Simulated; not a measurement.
Reactions of C$_{2}$H$_{7}$AlSi, SMILES `[CH3][Al]1[CH2][SiH2]1`.

Program: an electronic-structure code. Geometries: PBE0-D4/def2-TZVP. ΔE: electronic, gas phase. CCSD(T)/CBS adds triple-zeta CCSD(T) − MP2 to the extrapolated MP2 energy (def2 sets, frozen cores). Functionals use def2-TZVPP. For Se, Ti outer-core shells are correlated without core-valence functions, which leaves a few kJ/mol of doubt a bond. Scalar relativity is left out up to krypton. Each species was taken in one conformer, which may not be the lowest.

```tsv
reaction	r2SCAN-D4 (kcal/mol)	PBE-D4 (kcal/mol)	ωB97X-V (kcal/mol)
`[CH3][Al]1[CH2][SiH2]1` + `[OH][Ti]([F])([Cl])[SeH]` → `C[Se][Ti]([OH])([F])[Cl]` + `[CH2]1[AlH][SiH2]1`	12.9	11.9	12.0
`[CH3][Al]1[CH2][SiH2]1` + `[OH][Al]([OH])[OH]` → `C[O][Al]([OH])[OH]` + `[CH2]1[AlH][SiH2]1`	26.4	25.8	24.2
`[CH3][Al]1[CH2][SiH2]1` + `CB([SiH3])[SiH3]` → `[SiH3][Al]1[CH2][SiH2]1` + `CB(C)[SiH3]`	-8.1	-8.6	-7.7
`[CH3][Al]1[CH2][SiH2]1` + `CN[Si](F)(Cl)OC` → `[CH3][Al]1[CH2][SiH]1F` + `CN[SiH](Cl)OC`	6.4	5.1	6.2
```

Q: Give the CCSD(T)/CBS values in the same order. (Estimate.)

A: Computed: 11.5, 26.5, -7.7, 6.0 kcal/mol.

Largest T1 diagnostic: 0.023, for `[OH][Ti]([F])([Cl])[SeH]`.

Wall times of runs on species here: PBE0-D4/def2-TZVP vibrational analysis (7 runs), 31 s to 4.2 min each. They ran on 2 to 4 threads of various AMD EPYC, Arm Neoverse and Intel Xeon processors, plus one NVIDIA H100 GPU for one of the runs. Shared hosts and GPUs; development build.
